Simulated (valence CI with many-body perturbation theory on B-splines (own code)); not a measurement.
Mc100+ in brief

Calculated by configuration interaction combined with many-body perturbation theory (CI+MBPT): five valence electrons over a frozen Dirac-Fock core [Ne], radial functions for each j: 9 s, 9 p, 8 d, 6 f, 3 g, 1 h, with the one-electron correlation potential Σ1 (screened to all orders), the two-electron term Σ2, the three-electron term Σ3, Breit, model QED; selected single and double excitations, second order for the rest, scaled by the run's own slope (own B-spline code, finite nucleus).

The last digits are not significant, and no measured levels were compared; by estimate large intervals hold to a few tenths of a per cent, small ones and those within an open d or f shell to about a per cent. Among the levels kept, up to 1600 cm⁻¹ of a level comes from second order outside the variational space, and about a tenth of that is noise between levels of different J, which matters for small intervals. The start configuration was taken from a lighter ion of the sequence.

Levels are named by their leading jj configuration (3d3/2^4 stands for four electrons in 3d with j = 3/2), which in mixed levels can hold well under half, so a name can repeat and another be missing.

Rates and lifetimes use the calculated energies. Strong lines usually hold to 10 to 20 %, long lifetimes can be off by a factor of two.

(1) What is the ground level?

(2) Name the longest-lived excited levels whose lifetime is computed, and their main decay.

(3) Among levels below 346.11 Ry, which E1 lines absorb most strongly from the ground level?

(4) How well does LS coupling describe the low levels?

(5) What are the static dipole polarisabilities of the lowest levels?

Results:

(1) (3s^2 3p1/2^2 3p3/2) J=3/2, composition 50 % 3s2 3p3 2P° + 28 % 3s2 3p3 2D° + 23 % 3s2 3p3 4S°, g = 1.301.

(2) (3s^2 3p1/2 3p3/2 3d5/2) J=9/2 at 330.13 Ry lives 29.6 ps, mostly by E2 to (3s^2 3p1/2^2 3d5/2) J=5/2; (3s^2 3p1/2^2 3d3/2) J=3/2 at 30.17 Ry lives 28.2 ps, mostly by E1 to (3s^2 3p1/2^2 3p3/2) J=3/2; (3s^2 3p1/2 3p3/2 3d3/2) J=7/2 at 284.86 Ry lives 22.3 ps, mostly by E2 to (3s^2 3p1/2^2 3d3/2) J=3/2.

(3) to (3s^2 3p1/2 3p3/2 3d3/2) J=3/2 at 0.3120 nm, f = 0.836; to (3s^2 3p1/2 3p3/2 3d3/2) J=5/2 at 0.3146 nm, f = 0.581; to (3s^2 3p1/2 3p3/2 3d3/2) J=1/2 at 0.3126 nm, f = 0.281.

(4) Among the lowest 20 levels the leading LS term, summed over configurations, holds 50 % on average. For single configurations the figures are 47 % in LS and 91 % in jj coupling. Terms mix most in the J = 3/2 level at 284.35 Ry, where the leading one holds 26 %.

(5) (3s^2 3p1/2^2 3p3/2) J=3/2 0.000219 (tensor 1.0e-05) bohr³, of which the core gives 5.50e-06.

Time and hardware: the run behind this needed 34 s on one thread of Arm Neoverse V1. The host was shared with other jobs.
